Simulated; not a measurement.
Computed with an electronic-structure code on PBE0-D4/def2-TZVP structures; ΔE is electronic, products minus reactants. CCSD(T)/CBS adds triple-zeta CCSD(T) − MP2 to the extrapolated MP2 energy (def2 sets, frozen cores). This one scheme is used for every species. Functionals use def2-TZVPP. B3LYP here is the variant with VWN-RPA as its local correlation; programs differ in this. HSE06 is defined as in plane-wave codes. Scalar relativity is left out up to krypton. One conformer a species, not always the lowest.

Consider the substitution at a C–O bond: `[SiH3]O[CH2][ZnH]` + CH₃SH → `CS[CH2][ZnH]` + `O[SiH3]`.

| level | ΔE (kcal/mol) | difference from CCSD(T)/CBS |
| --- | --- | --- |
| LDA (SPW92) | -16.3 | 0.5 |
| PBE-D4 | -15.9 | 0.9 |
| revPBE-D4 | -15.9 | 0.9 |
| BLYP-D4 | -14.0 | 2.8 |
| r2SCAN-D4 | -16.4 | 0.4 |
| B97M-V | -15.5 | 1.3 |
| PBE0-D4 | -16.2 | 0.6 |
| B3LYP-D4 | -14.3 | 2.5 |
| r2SCAN0-D4 | -16.6 | 0.2 |
| HSE06-D4 | -16.2 | 0.6 |
| BHLYP-D4 | -14.4 | 2.4 |
| CAM-B3LYP-D4 | -13.6 | 3.2 |
| ωB97X-V | -14.5 | 2.3 |
| B2PLYP | -14.9 | 1.9 |
| PBE | -15.4 | 1.4 |
| revPBE | -14.9 | 1.9 |
| BLYP | -12.9 | 3.9 |
| r2SCAN | -16.3 | 0.5 |
| PBE0 | -15.7 | 1.1 |
| B3LYP | -13.4 | 3.4 |
| r2SCANh | -16.4 | 0.4 |
| r2SCAN0 | -16.5 | 0.3 |
| HSE06 | -15.8 | 1.0 |
| BHLYP | -13.6 | 3.2 |
| CAM-B3LYP | -13.2 | 3.6 |
| LC-ωPBE | -15.0 | 1.8 |
| RPA@PBE/def2-TZVPP | -13.3 | 3.5 |
| HF/def2-SVP | -9.2 | 7.6 |
| MP2/def2-SVP | -13.3 | 3.5 |
| CCSD/def2-SVP | -10.7 | 6.1 |
| CCSD(T)/def2-SVP | -11.1 | 5.7 |
| HF/def2-TZVPP | -12.3 | 4.5 |
| MP2/def2-TZVPP | -17.7 | -0.9 |
| SCS-MP2/def2-TZVPP | -15.8 | 1.0 |
| CCSD/def2-TZVPP | -14.6 | 2.2 |
| MP2/def2-QZVPP | -18.5 | -1.7 |
| SCS-MP2/def2-QZVPP | -16.6 | 0.2 |
| HF/CBS(def2) | -12.2 | 4.6 |
| MP2/CBS(def2) | -19.2 | -2.4 |
| CCSD/CBS(def2) | -16.1 | 0.7 |
| CCSD(T)/CBS | -16.8 | 0 |

Largest T1 diagnostic among the species: 0.014.

Leaving LDA and LC-ωPBE aside and taking each functional with its dispersion term where it has one, the values, not all of them listed here, spread over 3.2 kcal/mol, from PBE-QIDH to CAM-B3LYP-D4. LDA lies −0.9 kcal/mol from PBE without D4. At CCSD(T), def2-SVP lies +5.7 kcal/mol from the extrapolated value and def2-TZVPP +1.5 kcal/mol. In def2-TZVPP, CCSD(T) changes the Hartree–Fock value by −3.0 kcal/mol (the triples alone add −0.6 kcal/mol) and MP2 by −5.4 kcal/mol.

Wall-clock times of runs on species here (6 to 10 atoms): CCSD(T)/def2-SVP single point (2 runs), 0.2 to 0.4 s each; BHLYP-D4/def2-TZVPP single point (4 runs), 0.4 to 3.6 s each; PBE0-D4/def2-TZVPP single point (4 runs), 0.35 to 3 s each; r2SCAN-D4/def2-TZVPP single point (4 runs), 0.65 to 4.6 s each; wB97X-V/def2-TZVPP single point (4 runs), 0.9 to 7.5 s each; PBE0-D4/def2-TZVP vibrational analysis (4 runs), 7.5 s to 2.2 min each. They ran on 2 to 4 threads of Arm Neoverse V2 or Intel Xeon 6975P-C (where recorded). Some hosts were shared, so the times are rough. The program was a development build.
